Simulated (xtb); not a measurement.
Species: C$_{2}$H$_{3}$NSi, SMILES `N#C[C][SiH3]` (charge 0, multiplicity 3).

### Question
Give a relaxed geometry from GFN2-xTB (xtb).

### Answer
This is not unique; one that fits is the end point of this relaxation (other conformers can exist; outside a Z-matrix the atoms follow the SMILES, hydrogens last).
Cartesian coordinates (Å) in one orientation:
```xyz
7

N      3.083    -0.754     0.105
C      1.928    -0.472     0.070
C      0.674    -0.165     0.031
Si    -1.099     0.269    -0.039
H     -1.588     0.359     1.339
H     -1.786    -0.794    -0.778
H     -1.212     1.556    -0.729
```
